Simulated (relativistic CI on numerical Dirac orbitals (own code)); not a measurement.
**Hs⁵¹⁺: q coefficients and field-shift factors**

Method of calculation: Dirac-Coulomb-Breit CI, orbitals from a KLI potential per configuration, derivatives by finite differences, unscaled Slater integrals, QED left out (own radial code, finite nucleus).

Configuration list (outside the closed core [Ar] 3d10): 4s²4p⁶4d¹⁰4f¹¹, 4s²4p⁶4d⁹4f¹², 4s²4p⁶4d¹⁰4f¹⁰5s, 4s²4p⁶4d⁸4f¹³, 4s²4p⁶4d¹⁰4f⁹5s², 4s²4p⁵4d¹⁰4f¹², 4s²4p⁴4d¹⁰4f¹³, 4s4p⁶4d¹⁰4f¹². Levels of other configurations are missing.

With x = (α/α₀)² − 1 an excitation energy changes as ω = ω₀ + qx; K = 2q/ω₀ is the relative enhancement. Terms are leading LS components, so labels can repeat. The field-shift factor is F = δν/δ⟨r²⟩ for the transition from the lowest level.

Lowest level 4s²4p⁶4d¹⁰4f¹¹ ⁴I°15/2.

| Level | ω₀ (cm⁻¹) | q (cm⁻¹) | K | F (GHz/fm²) |
| --- | --- | --- | --- | --- |
| 4s²4p⁶4d¹⁰4f¹¹ ²G°9/2 | 45123 | -714.4 | -0.0317 | 2.16 |
| 4s²4p⁶4d¹⁰4f¹¹ ²H°11/2 | 65023 | 2362 | 0.0727 | 4.27 |
| 4s²4p⁶4d¹⁰4f¹¹ ²P°3/2 | 74622 | 1465 | 0.0393 | 4.44 |
| 4s²4p⁶4d¹⁰4f¹¹ ²D°5/2 | 133719 | 7786 | 0.116 | 9.51 |
| 4s²4p⁶4d¹⁰4f¹¹ ²F°7/2 | 165921 | 12990 | 0.157 | 13.2 |
| 4s²4p⁶4d¹⁰4f¹¹ ⁴I°13/2 | 239687 | 234400 | 1.96 | 71.2 |
| 4s²4p⁶4d¹⁰4f¹¹ ²H°9/2 | 283031 | 235900 | 1.67 | 74 |
| 4s²4p⁶4d¹⁰4f¹¹ ⁴G°11/2 | 294857 | 233700 | 1.59 | 74.4 |
| 4s²4p⁶4d¹⁰4f¹¹ ⁴F°7/2 | 299104 | 235600 | 1.58 | 74.8 |
| 4s²4p⁶4d¹⁰4f¹¹ ²K°15/2 | 306068 | 224900 | 1.47 | 73.3 |
| 4s²4p⁶4d¹⁰4f¹¹ ⁴S°3/2 | 306676 | 238000 | 1.55 | 75.6 |
| 4s²4p⁶4d¹⁰4f¹¹ ⁴G°9/2 | 328156 | 238200 | 1.45 | 77.2 |
| 4s²4p⁶4d¹⁰4f¹¹ ²D°5/2 | 334755 | 233100 | 1.39 | 76.3 |

At this charge energies of transitions that change n are usually good to better than 1 %, and those within a shell (Δn = 0) to a few per cent.
